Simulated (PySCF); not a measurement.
[RuCp(CO)2(N2)]+, C7H5N2O2Ru (charge +1 and singlet state).
Geometry (PBE0-D3(BJ)/def2-SVP, Å), atoms numbered from 1 in this order:
```xyz
17
C7H5N2O2Ru angstrom
Ru    -0.0207    0.0398   -0.6090
C      0.7489   -1.0783    1.1577
C     -0.6802   -1.0799    1.2264
C     -1.1411    0.2570    1.3123
C      0.0165    1.1150    1.2996
C      1.1728    0.2871    1.2270
H      1.3948   -1.9549    1.1256
H     -1.3158   -1.9659    1.1903
H     -2.1793    0.5761    1.4008
H      0.0137    2.2014    1.3887
H      2.2053    0.6385    1.2250
C      1.5396    0.2549   -1.6861
O      2.5004    0.4042   -2.2683
C     -0.9084    1.4579   -1.5350
O     -1.4319    2.3350   -2.0246
N     -0.7646   -1.3529   -1.8569
N     -1.1787   -2.1357   -2.5132
```

The closed-shell ground state was solved at several levels (PySCF, density fitting, gas phase). Atoms past krypton carry effective core potentials; spin–orbit coupling is left out.

```csv
level,basis functions,total energy (Eh),HOMO (eV),LUMO (eV),gap (eV)
wB97X-D/pcSseg-1 (def2-TZVP on Ru),252,-624.2590,-13.89,-4.28,9.61
PBE0/pcSseg-1 (def2-TZVP on Ru),252,-623.8289,-12.18,-6.14,6.04
```

What might CAM-B3LYP/def2-SVPD (300 basis functions) give for the same quantities?

Total energy -623.7891 Eh, HOMO -13.35 eV, LUMO -4.85 eV, gap 8.50 eV.

Over all these levels, which gives the widest orbital gap and which the narrowest?

wB97X-D/pcSseg-1 (def2-TZVP on Ru) (range-separated hybrid) has the widest, 9.61 eV, and PBE0/pcSseg-1 (def2-TZVP on Ru) (global hybrid, 25 % exact exchange) the narrowest, 6.04 eV. The two share the basis. From the narrowest to the widest the HOMO moves by -1.71 eV and the LUMO by +1.86 eV.

The pairwise dispersion term of wB97X-D wasn't added to the energies; at a given geometry it leaves orbitals and properties as they are.

Wall time of the runs with 17 atoms in the input: PBE0/pcSseg-1 Ru:def2-TZVP NMR shielding, 3.1 min; wB97X-D/pcSseg-1 Ru:def2-TZVP NMR shielding, 3.3 min; TDDFT CAM-B3LYP/def2-SVPD, 5.8 min. They ran on one thread of AMD EPYC. The times give a sense of scale, and aren't a controlled comparison. The hosts were shared with other jobs.
